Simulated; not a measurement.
Born–Oppenheimer molecular dynamics of C$_{2}$H$_{7}$AlFN (12 atoms, charge 0, multiplicity 1). It starts from a relaxed structure.

Level of theory: RKS PBE0/STO-3G.

```
ensemble                      : NVE (Milne-controlled integrator)
time step                     : 0.5 fs
steps asked                   : 80
starting velocities drawn for : 400 K
masses                        : H 2.014 u
seed                          : 819752
```

First frame:

```xyz
12
Properties=species:S:1:pos:R:3
N -1.322 0.490 1.108
C -0.248 -0.366 0.519
Al 1.558 0.372 0.389
C -0.257 -0.542 -1.032
F 1.063 -0.017 -1.398
H -1.258 1.431 0.636
H -2.252 0.122 0.764
H -0.325 -1.360 0.985
H 2.720 -0.534 0.652
H 1.694 1.864 0.399
H -0.289 -1.586 -1.411
H -1.006 0.070 -1.578
```

What does the run give?

All steps were run.

```json
{"steps done": "80", "time covered": "40 fs", "mean temperature over the second half": "206 K", "spread of the potential energy over the second half": "2.9 meV per atom", "mean potential energy of the second half above the start": "20.9 meV per atom"}
```

The conserved energy stayed within 0.029 meV per atom of its start (net change -0.0062 meV per atom), so the integration is sound. A run of 0.04 ps of so small a system gives no equilibrium averages. Limits of this set-up: minimal basis.

What happens to the structure?

The same pairs are bonded in the first frame and the last. Pairs count as bonded within 1.25 times the sum of covalent radii (0.12 Å more for H–H). Another seed would give other details.

How do temperature and energy run in time?


| time (fs) | T (K) | potential energy less start (eV) | conserved less start (meV/atom) |
| --- | --- | --- | --- |
| 0.0 | 400 | 0.000 | 0.00 |
| 1.0 | 359 | 0.053 | -0.01 |
| 2.0 | 268 | 0.170 | -0.01 |
| 3.0 | 183 | 0.281 | -0.01 |
| 4.0 | 140 | 0.336 | -0.01 |
| 5.0 | 148 | 0.326 | -0.01 |
| 6.0 | 184 | 0.279 | -0.01 |
| 7.0 | 207 | 0.249 | -0.01 |
| 8.0 | 186 | 0.276 | -0.01 |
| 9.0 | 139 | 0.337 | -0.01 |
| 10.0 | 127 | 0.353 | -0.01 |
| 11.0 | 178 | 0.287 | -0.01 |
| 12.0 | 244 | 0.201 | -0.01 |
| 13.0 | 269 | 0.169 | -0.01 |
| 14.0 | 244 | 0.202 | -0.01 |
| 15.0 | 193 | 0.267 | -0.01 |
| 16.0 | 149 | 0.324 | -0.01 |
| 17.0 | 135 | 0.342 | -0.01 |
| 18.0 | 157 | 0.314 | -0.01 |
| 19.0 | 198 | 0.261 | -0.01 |
| 20.0 | 225 | 0.226 | -0.01 |
| 21.0 | 212 | 0.242 | -0.01 |
| 22.0 | 175 | 0.291 | -0.01 |
| 23.0 | 161 | 0.309 | -0.01 |
| 24.0 | 193 | 0.267 | -0.01 |
| 25.0 | 237 | 0.210 | -0.01 |
| 26.0 | 257 | 0.185 | -0.01 |
| 27.0 | 246 | 0.199 | -0.01 |
| 28.0 | 214 | 0.240 | -0.01 |
| 29.0 | 179 | 0.285 | -0.01 |
| 30.0 | 159 | 0.311 | -0.01 |
| 31.0 | 165 | 0.303 | -0.01 |
| 32.0 | 193 | 0.268 | -0.01 |
| 33.0 | 219 | 0.233 | -0.01 |
| 34.0 | 229 | 0.221 | -0.01 |
| 35.0 | 224 | 0.227 | -0.01 |
| 36.0 | 216 | 0.238 | -0.01 |
| 37.0 | 207 | 0.250 | -0.01 |
| 38.0 | 200 | 0.258 | -0.01 |
| 39.0 | 204 | 0.253 | -0.01 |
| 40.0 | 211 | 0.244 | -0.01 |

The run took 8.9 min on 1 CPU thread of a shared host.
